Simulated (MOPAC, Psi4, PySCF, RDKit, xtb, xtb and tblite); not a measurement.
Two geometries of SMILES C(CCO[SiH3])(C)C, relaxed at GFN2-xTB with one dihedral held; other torsions can differ between them too.

Structure A

```
21

C      1.1916    -2.5345     0.1863
C      0.1453    -1.7679    -0.6214
C     -1.2420    -2.3487    -0.3478
C      0.1423    -0.2382    -0.3778
C      1.1629     0.3084     0.6184
O      2.4897     0.2276     0.1896
Si     3.2080     0.7248    -1.1701
H      2.1819    -2.1143     0.0437
H      1.2087    -3.5734    -0.1372
H      0.9525    -2.5185     1.2476
H      0.3739    -1.9347    -1.6801
H     -1.9936    -1.8624    -0.9659
H     -1.5116    -2.2112     0.6976
H     -1.2575    -3.4140    -0.5672
H      0.3011     0.2833    -1.3233
H     -0.8411     0.0572    -0.0044
H      1.1049    -0.2279     1.5700
H      0.9217     1.3635     0.8082
H      2.9380     2.1411    -1.4418
H      4.5903     0.4542    -0.8099
H      2.7763    -0.0419    -2.3450
```

Structure B

```
21

C     -1.6383     0.6850     1.3130
C     -1.4545    -0.0385    -0.0197
C     -2.2151     0.6877    -1.1278
C      0.0251    -0.2359    -0.3758
C      0.8399     1.0476    -0.5121
O      2.1911     0.7852    -0.7532
Si     2.9289     0.0253    -1.9742
H     -1.0485     0.2099     2.0933
H     -2.6842     0.6584     1.6107
H     -1.3372     1.7265     1.2347
H     -1.8848    -1.0424     0.0804
H     -2.0711     0.1897    -2.0839
H     -1.8781     1.7172    -1.2184
H     -3.2798     0.6994    -0.9053
H      0.5011    -0.8499     0.3927
H      0.0947    -0.7800    -1.3209
H      0.8027     1.6260     0.4164
H      0.4433     1.6646    -1.3270
H      2.5308     0.5827    -3.2722
H      4.3100     0.3085    -1.6218
H      2.6366    -1.4124    -2.0050
```

Task: Which is lower in energy at the level PBE0-D3(BJ)/def2-SVP // GFN2-xTB run with Psi4, and by how much?

Result: B is lower, by 12.94 kJ/mol (dihedral C1–C2–C4–C5: 0° in A, -60° in B).

E(B) − E(A) in kJ/mol at the other levels, on the same two geometries: GFN2-xTB (xtb and tblite) -13.04; MMFF94 // GFN2-xTB (RDKit) -30.64; PBE0/def2-SVP // GFN2-xTB (Psi4) -14.77; PBE/def2-SVP // GFN2-xTB (Psi4) -13.86; PBE-D3(BJ)/def2-SVP // GFN2-xTB (Psi4) -12.05; UFF // GFN2-xTB (RDKit) -36.44; AM1, restricted, heats of formation // GFN2-xTB (MOPAC) -14.56; PM7, restricted, heats of formation // GFN2-xTB (MOPAC) -16.92; GFN1-xTB // GFN2-xTB (xtb) -11.84; restricted B3LYP/6-31G*, spherical d, density fitting // GFN2-xTB (PySCF) -17.58; restricted B3LYP/3-21G, density fitting // GFN2-xTB (PySCF) -13.93; restricted B3LYP/LANL2DZ, with its core potentials past Ne // GFN2-xTB (PySCF) -17.42.
